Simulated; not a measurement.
Ni II, 27 electrons, occupied as [Ne] 3s1.75 3p6 3d9 4s0.25 (fractional occupations, a model configuration). Calculated with a radial shooting solver on a logarithmic mesh with Libxc functionals: non-relativistic Kohn-Sham, PBE, spin-polarised, spherical densities, point nucleus; open shells are filled with parallel spins first.

Local quantities along the radius. ELF = 1/(1 + alpha^2) is the electron localisation function; alpha = (tau - tau_W)/tau_unif compares the Pauli kinetic energy density with that of the uniform gas (summed over spins); 4 pi r^2 rho is in e/bohr; s = |grad rho|/(2 (3 pi^2)^(1/3) rho^(4/3)) is the reduced gradient; r v_xc is r times the local exchange-correlation potential of spin up (hartree bohr).

r (bohr)	ELF	alpha	4 pi r^2 rho	s	r v_xc
0.002345	1.000	0.01559	0.9042	0.3843	-0.08904
0.003078	1.000	0.01648	1.495	0.3895	-0.1053
0.004008	1.000	0.01767	2.406	0.3962	-0.1253
0.005261	1.000	0.01943	3.865	0.4054	-0.1512
0.006905	1.000	0.02201	6.074	0.4177	-0.1832
0.009063	0.999	0.02593	9.275	0.4343	-0.2221
0.0119	0.999	0.03218	13.64	0.4567	-0.2682
0.01549	0.998	0.04235	18.94	0.4864	-0.3191
0.02033	0.996	0.06131	24.96	0.5281	-0.3757
0.02669	0.990	0.09929	30.36	0.5850	-0.4320
0.03503	0.967	0.1841	33.43	0.6591	-0.4809
0.04598	0.867	0.3914	32.90	0.7403	-0.5148
0.06036	0.566	0.8761	29.48	0.7702	-0.5313
0.07859	0.305	1.510	26.73	0.6285	-0.5378
0.1032	0.344	1.382	28.53	0.3675	-0.5970
0.1354	0.624	0.7755	34.67	0.2986	-0.7443
0.1777	0.800	0.5004	38.07	0.4133	-0.8563
0.2333	0.760	0.5624	32.15	0.6088	-0.8746
0.3038	0.392	1.246	21.40	0.7413	-0.8055
0.3987	0.204	1.974	16.18	0.4143	-0.7637
0.5233	0.531	0.9402	18.91	0.2236	-0.9896
0.6869	0.751	0.5751	20.07	0.3787	-1.127
0.9017	0.719	0.6248	14.83	0.5989	-1.110
1.174	0.517	0.9662	8.017	0.8549	-0.9814
1.541	0.245	1.756	3.439	1.148	-0.8166
2.023	0.109	2.862	1.359	1.475	-0.6800
2.655	0.059	4.008	0.4988	2.039	-0.5563
3.485	0.030	5.664	0.1492	3.280	-0.4491
4.538	0.012	9.057	0.03226	6.206	-0.3774
5.957	0.003	19.62	0.003743	15.06	-0.2444
7.819	0.000	68.99	0.0001907	48.56	-0.1054

On this mesh the ELF has minima near r = 0.090, 0.40 bohr, which separate the shells, and maxima near 0.20 (0.81), 0.79 (0.76).

The calculation behind this took 0.15 s of wall time on one thread of Intel Xeon Platinum 8559C. The host was shared with other jobs, which can slow a run.
